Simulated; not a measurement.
Polarisability of the lawrencium ion Lr3+, [Rn] 5f14, at imaginary frequency. Method: scalar-relativistic Kohn-Sham, LDA (Slater exchange, Perdew-Wang correlation), spin-unpolarised, spherical densities, finite nucleus; Fermi nuclear charge, rms radius 5.95 fm (estimated from 0.836 A^(1/3) + 0.57 fm); computed with a radial shooting solver on a logarithmic mesh with Libxc functionals. Response by self-consistent Sternheimer equations with the Hartree and adiabatic LDA kernel, the relativistic mass of each level held fixed and spin-orbit coupling left out.

| w (hartree) | alpha1(iw) (bohr^3) | alpha2(iw) (bohr^5) |
|---|---|---|
| 0.00266 | 5.957 | 11.47 |
| 0.0143 | 5.956 | 11.47 |
| 0.0360 | 5.950 | 11.46 |
| 0.0697 | 5.932 | 11.45 |
| 0.118 | 5.887 | 11.40 |
| 0.186 | 5.791 | 11.31 |
| 0.280 | 5.608 | 11.13 |
| 0.413 | 5.293 | 10.77 |
| 0.605 | 4.804 | 10.13 |
| 0.892 | 4.109 | 9.061 |
| 1.35 | 3.208 | 7.431 |
| 2.12 | 2.189 | 5.272 |
| 3.59 | 1.233 | 2.970 |
| 6.94 | 0.5088 | 1.172 |
| 17.5 | 0.1177 | 0.2462 |

Static values: alpha1 = 5.957 bohr^3 (0.8828 angstrom^3; uncoupled 13.12), alpha2 = 11.47 bohr^5, alpha3 = 86.91 bohr^7. C6 = 40.83, C8 = 441.9, triple-dipole C9 = 166.0 atomic units. One-pole (London) frequency 4 C6 / (3 alpha1^2) = 1.534 hartree, against 1.391 for minus the highest occupied eigenvalue.

The calculation behind this took 1.1 s of wall time on one thread (processor not recorded).
